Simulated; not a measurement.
Correlation energies from several functionals, in hartree. Species: Br2+ [Ar] 3d10 4s2 4p3; Ca2+ [Ar]; Ra2+ [Rn]; Og [Rn] 5f14 6d10 7s2 7p6. Method: non-relativistic Kohn-Sham, PBE, spin-polarised, spherical densities, point nucleus; computed with a radial shooting solver on a logarithmic mesh with Libxc functionals. Every spin shell is full or empty, so the densities are truly spherical. Functionals are evaluated on that one density, not self-consistently.

| functional | Br2+ | Ca2+ | Ra2+ | Og |
|---|---|---|---|---|
| PW92 | -3.0374 | -1.5128 | -9.1254 | -12.886 |
| VWN5 | -3.0520 | -1.5199 | -9.1615 | -12.934 |
| Wigner | -1.6903 | -0.94684 | -4.6659 | -6.4050 |
| Chachiyo | -2.9919 | -1.4869 | -9.0294 | -12.761 |
| PBE | -1.6090 | -0.74050 | -5.3955 | -7.8584 |
| PBEsol | -1.8425 | -0.85854 | -6.0316 | -8.7232 |
| LYP | -1.6039 | -0.78864 | -4.7184 | -6.5808 |
| P86 | -1.8308 | -0.84273 | -6.0623 | -8.7845 |
| PW91 | -1.7508 | -0.81191 | -5.7867 | -8.3903 |
| revTPSS | -1.6358 | -0.76067 | -5.4366 | -7.9072 |
| SCAN | -1.6145 | -0.72439 | -5.4160 | -7.9069 |
| r2SCAN | -1.6274 | -0.73168 | -5.4371 | -7.9113 |
| Tao-Mo | -1.5377 | -0.68637 | -5.2781 | -7.7220 |

Cost: 4 timed runs behind this took 0.19 to 0.54 s of wall time each, on one thread (processor not recorded).
